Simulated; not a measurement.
Species: neutral lawrencium. Configuration: [Rn] 5f14 7s2 7p1 (the NIST ground configuration). Calculated with a radial shooting solver on a logarithmic mesh with Libxc functionals: Dirac Kohn-Sham, exchange-only B88, spin-unpolarised, spherical densities, point nucleus; open shells are shared between the two j in proportion to 2j + 1.

Radial electron density D(r) = 4 pi r^2 rho(r):

```
   r/bohr * D(r) (the largest magnitude, 204, reaches the edge; | marks zero)
0.0008086 |         *
0.0009565 |           *
 0.001141 |             *
 0.001349 |                *
 0.001596 |                   *
 0.001888 |                      *
 0.002233 |                          *
 0.002642 |                              *
 0.003125 |                                  *
 0.003697 |                                      *
 0.004373 |                                         *
 0.005215 |                                            *
 0.006169 |                                             *
 0.007298 |                                              *
 0.008633 |                                            *
  0.01021 |                                           *
  0.01208 |                                        *
  0.01429 |                                       *
   0.0169 |                                       *
     0.02 |                                          *
  0.02384 |                                              *
  0.02821 |                                                   *
  0.03337 |                                                      *
  0.03947 |                                                     *
  0.04669 |                                                  *
  0.05523 |                                             *
  0.06534 |                                            *
  0.07729 |                                                *
  0.09143 |                                                     *
    0.109 |                                                     *
    0.129 |                                              *
   0.1526 |                                      *
   0.1805 |                                    *
   0.2135 |                                       *
   0.2525 |                                        *
   0.2987 |                                  *
   0.3534 |                        *
    0.418 |                *
   0.4985 |              *
   0.5897 |              *
   0.6975 |             *
   0.8251 |          *
   0.9761 |       *
    1.155 |     *
    1.366 |   *
    1.616 | *
    1.911 |*
    2.279 |*
    2.696 *
    3.189 *
    3.773 *
    4.463 *
    5.279 *
    6.245 *
    7.387 *
    8.739 *
    10.42 *
    12.33 *
    14.58 *
    17.25 *
```

D(r) has 5 maxima, at r = 0.00690, 0.0353, 0.101, 0.243, 0.544 bohr, and minima at 0.0152, 0.0623, 0.175, 0.502 bohr, inside which lie 2.14, 10.72, 30.24, 64.18 electrons.

The run behind this needed 0.22 s of wall time on one thread (processor not recorded).
